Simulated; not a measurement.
One composition, many first guesses: C2H5Si, drawn as [CH2][Si]C. Multiplicity 2 throughout.

Atoms are numbered as in this geometry, which each start damages in one way:

```xyz
8

C      1.7271    -0.2963     0.0999
Si     0.1582    -0.2604     0.9490
C     -1.3884     0.1234    -0.1140
H      2.5821    -0.7550     0.5769
H      2.0077     0.5595    -0.5022
H     -1.4471     1.1939    -0.3008
H     -1.3237    -0.3834    -1.0749
H     -2.3159    -0.1817     0.3661
```
Charge 0, spin multiplicity 2.

Method: PBE-D3(BJ)/def2-TZVP, unrestricted.

|  | start | first stationary point | final structure | point group | ΔE (kcal/mol) |
|---|---|---|---|---|---|
| A | all coordinates scaled by 0.88 | minimum | same bonds | Cs | 0.0 |
| B | every atom displaced at random, sigma 0.20 A | minimum | same bonds | Cs | 0.0 |
| C | every atom displaced at random, sigma 0.10 A | minimum | same bonds | Cs | 0.0 |
| D | all coordinates scaled by 1.25 | minimum | same bonds | Cs | 0.0 |
| E | positions of Si2 and C3 exchanged | minimum | lost C–Si, C–H, C–H, C–H; formed C–C, Si–H, Si–H, Si–H (bonds: 1 C–C, 2 C–H, 1 C–Si, 3 H–Si) | Cs | 9.4 |

ΔE is the electronic energy of the final structure above the lowest one found. Bonds are judged by distance (1.2 times the sum of covalent radii, 1.32 for bridging hydrogen, 1.5 where pieces are held stiffly; atoms across a flat four-ring of two O, N, S or halogen bridges, and doubly bridged s-block atoms, are not joined). These are local relaxations, not a global search.
